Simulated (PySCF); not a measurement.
Peak assignment

Bonds (- single, = double, # triple, : aromatic): C1-C2, C2-C3, C2-C4, C2-N5, N5-Si6, Si6-N7, N7-Si8, Si8-N9, N9-Si10, Si10-N5. C1 carries H11, H12, H13; C3 carries H14, H15, H16; C4 carries H17, H18, H19; Si6 carries H20, H21; N7 carries H22; Si8 carries H23, H24; N9 carries H25; Si10 carries H26, H27.

Computational details: σ from GIAO-CAM-B3LYP/pcSseg-1, PBE0-D3(BJ)/def2-SVP geometry, in PySCF (gas phase, non-relativistic Hamiltonian, equivalent nuclei averaged, single conformer).

Scale: ¹³C and ¹H vs TMS (reference shieldings calculated alike).

(1) Assign these signals to the numbered atoms. ¹³C{¹H} NMR (computed): δ 52.4, 32.6.

(2) Assign these signals to the numbered atoms. ¹H NMR (400 MHz, computed): δ 5.08 (s, 4H), 5.05 (s, 2H), 1.28 (s, 9H), 0.74 (br s, 2H).

Results:

(1) 
| δ (ppm) | atoms | environment | reason |
| --- | --- | --- | --- |
| 52.4 | C2 | fully substituted sp3 carbon bonded to N | the inductive effect lowers its shielding |
| 32.6 | C1/C3/C4 | methyl carbon | a saturated carbon with 1 carbon neighbour and no heteroatom attached |

(2) 
| δ (ppm) | atoms | environment | reason |
| --- | --- | --- | --- |
| 5.08 | H20/H21/H26/H27 | hydrogen on a silicon bonded to 2 N, in a 6-membered ring | – |
| 5.05 | H23/H24 | hydrogen on a silicon bonded to 2 N, in a 6-membered ring | – |
| 1.28 | H11/H12/H13/H14/H15/H16/H17/H18/H19 | hydrogen on a methyl carbon | – |
| 0.74 | H22/H25 | hydrogen on a nitrogen bonded to 2 Si, in a 6-membered ring | exchangeable, gas-phase position |

H20/H21/H26/H27 and H23/H24 lie closer than the usual error of such a calculation, so a measured spectrum could show them in the other order.

The OH or NH signal is concentration- and solvent-dependent in practice; the value given is the gas-phase one. Shifts are as computed, not scaled to solution data. Of 1211 compounds with measured shifts, 218 miss one by over three times the rms of a fit or turn the order of signals round; such compounds aren't used in these exercises. Multiplicities follow the n + 1 count of equivalent neighbours, as no J values were calculated; m marks all less simple cases, F and P coupling included.

The CAM-B3LYP/pcSseg-1 NMR shielding run behind this (27 atoms in its input) took 5.3 min on one thread of Intel Xeon at 2.5 GHz, with a peak memory of 1.8 GiB. The host was shared, so the time is rough.
